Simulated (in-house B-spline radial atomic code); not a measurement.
Mt⁴⁺. Computed with a B-spline radial atomic code. Model: all-electron spherical atom, spin shells full or empty, radial basis limit, no spin-orbit coupling, Breit or QED, empty-state partial waves extrapolated as (l+1/2)^-4, RPA, G0W0 and static COHSEX of the highest shell as one setting changes (uncorrelated shells keep exact exchange).

Without the two-electron picture change, core correlation of heavy ions comes too large.

Given: element Mt; charge 4; filled core Rn; hamiltonian one-electron scalar X2C; mean-field start Hartree-Fock; highest l of empty states 9; nuclear rms radius 6.0196 fm; highest mean-field shell 6d up.

Shell: 5f 7 7, 6d 5 0 (electrons up and down).

```tsv
natural log step of frequency grid	RPA correlation energy (hartree)	G0W0 level (eV)	G0W0 minus most complete (meV)	RPA minus most complete (millihartree)	linearised minus solved G0W0 (meV)
0.25	-9.7339	-54.352	0	0	-0.2
0.4	-9.7339	-54.352	0	0	-0.2
0.6	?	?	?	?	?
0.9	-9.7338	-54.352	0	0.1	-0.2
1.3	?	?	?	?	?
1.8	-9.7607	-54.348	3.7	-26.9	-0.2
2.5	-9.6609	-54.375	-22.7	73	-0.2
3.5	-9.5853	-54.496	-143.6	148.5	-0.2
```

**Question.** What follows for natural log step of frequency grid = 0.6?

**Answer.** RPA correlation energy -9.7339 hartree; G0W0 level -54.352 eV; G0W0 minus most complete 0 meV; RPA minus most complete 0 millihartree; linearised minus solved G0W0 -0.2 meV.

**Question.** What follows for natural log step of frequency grid = 1.3?

**Answer.** RPA correlation energy -9.7313 hartree; G0W0 level -54.352 eV; G0W0 minus most complete 0 meV; RPA minus most complete 2.5 millihartree; linearised minus solved G0W0 -0.2 meV.

Timing: 8 timed runs behind this took 6.9 to 32 s of wall time each (median 11 s), on one thread of Arm Neoverse N1. The hosts were shared, so the times are rough.
